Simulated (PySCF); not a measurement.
**Steps of a relaxation of [Sm(MeCN)]3+**

[Sm(MeCN)]3+ (singlet in the valence; each metal's 4f electrons, 5 of them, lie in its core potential, out of spins and levels). PySCF 2.14.0, RKS r2SCAN, Sm lcecp-1-SVP with ECP51, N def2-SVP, C def2-SVP, H def2-SVP; non-relativistic Hamiltonian with scalar-relativistic core potentials where named; density fitting; no spin-orbit coupling. Origin of the start: template. Columns: position (Å) and force (eV/Å). Energies are counted from the last step; some of the 7 steps are shown. Forces carry noise of the integration grid, about 0.01 to 0.03 eV/Å.

Run from Python with OMP_NUM_THREADS=2. Where DIIS fails, smearing, a level shift and second-order steps follow.
It took 26 s on 2 threads of Arm Neoverse V1 (shared host), from the converged density of the start.

```xyz
7
step 0  E = 0.760 eV
Sm    0.0000    0.0000   -0.8256     0.00    0.00    2.73
N     0.0000    0.0000    1.7318     0.00    0.00   -5.17
C    -0.0001    0.0000    2.8918     0.00    0.00    3.84
C    -0.0001    0.0000    4.3518     0.00    0.00   -2.00
H    -1.0277    0.0000    4.7151    -0.67    0.00    0.20
H     0.5138   -0.8900    4.7152     0.34   -0.58    0.20
H     0.5138    0.8900    4.7152     0.34    0.58    0.20
```

```xyz
7
step 2  E = 0.034 eV
Sm    0.0000    0.0000   -0.5098     0.00    0.00   -0.12
N     0.0000    0.0000    1.6641     0.00    0.00    1.90
C    -0.0001    0.0000    2.8776     0.00    0.00   -2.17
C    -0.0001    0.0000    4.2598     0.00    0.00    1.00
H    -1.0573    0.0000    4.6679     0.36    0.00   -0.20
H     0.5286   -0.9156    4.6679    -0.18    0.31   -0.20
H     0.5286    0.9156    4.6679    -0.18   -0.31   -0.20
```

```xyz
7
step 4  E = 0.000 eV
Sm    0.0000    0.0000   -0.5032     0.00    0.00   -0.07
N     0.0000    0.0000    1.6812     0.00    0.00   -0.05
C    -0.0001    0.0000    2.8734     0.00    0.00    0.15
C    -0.0001    0.0000    4.2718     0.00    0.00   -0.04
H    -1.0488    0.0000    4.6574    -0.01    0.00    0.00
H     0.5243   -0.9082    4.6574     0.00    0.00    0.00
H     0.5243    0.9082    4.6574     0.00    0.00    0.00
```

Task: Where does the relaxation end?

Result: It converges at step 6 in C3v:
```xyz
7
step 6  E = 0
Sm    0.0000    0.0000   -0.5071
N     0.0000    0.0000    1.6815
C    -0.0001    0.0000    2.8748
C    -0.0001    0.0000    4.2723
H    -1.0490    0.0000    4.6579
H     0.5244   -0.9084    4.6580
H     0.5244    0.9084    4.6580
```

Task: How did the contacts change?

Result: 
```
      contact  start (Å)  end (Å)
Sm1–N2 (MeCN)      2.558    2.189
```


No frequency check is given that shows the relaxed geometry to be a minimum. An lcecp potential fixes the number of 4f electrons, so in runs with it no electron can move into or out of that shell.
